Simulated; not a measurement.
The numbers below are computed, except where a source is named.
All-electron atom: the radon ion Rn2+ in [Xe] 4f14 5d10 6p(up 2.5, down 2.5) 6s(up 0.5, down 0.5) (fractional occupations, a model configuration).

Code: a radial shooting solver on a logarithmic mesh with Libxc functionals. Model: scalar-relativistic Kohn-Sham, PBE, spin-polarised, spherical densities, point nucleus.

Energy parts (hartree):
| part | energy |
|---|---|
| total | -23554.8396 |
| kinetic | 27034.5168 |
| electron-nucleus | -59055.2413 |
| Hartree | 8884.7116 |
| exchange-correlation | -418.8266 |

Orbitals (lengths in bohr, moments of r in powers of bohr):
| orbital | occ. | eigenvalue (hartree) | <r^4> | <1/r> |
|---|---|---|---|---|
| 1s | 2 | -3626.234 | 2.776e-07 | 109.5 |
| 2s | 2 | -660.9691 | 0.00003926 | 25.75 |
| 2p | 6 | -560.3257 | 0.00003376 | 22.18 |
| 3s | 2 | -162.7089 | 0.001397 | 9.526 |
| 3p | 6 | -134.2642 | 0.001599 | 8.505 |
| 3d | 10 | -107.0826 | 0.001228 | 7.949 |
| 4s | 2 | -39.40176 | 0.02950 | 4.126 |
| 4p | 6 | -30.09279 | 0.04010 | 3.680 |
| 4d | 10 | -19.88710 | 0.05224 | 3.318 |
| 4f | 14 | -8.76430 | 0.07184 | 2.951 |
| 5s | 2 | -8.20759 | 0.6181 | 1.792 |
| 5p | 6 | -5.49097 | 1.050 | 1.544 |
| 5d | 10 | -2.48669 | 2.693 | 1.227 |
| 6s | 1 | -1.52642 | 18.79 | 0.7220 |
| 6p | 5 | -0.94481 | 45.73 | 0.5725 |

The highest occupied level is 6p at -25.710 eV. The density falls to 0.001 e/bohr^3 at r = 4.05 bohr.

Timing: the calculation behind this took 0.43 s of wall time on one thread (processor not recorded).
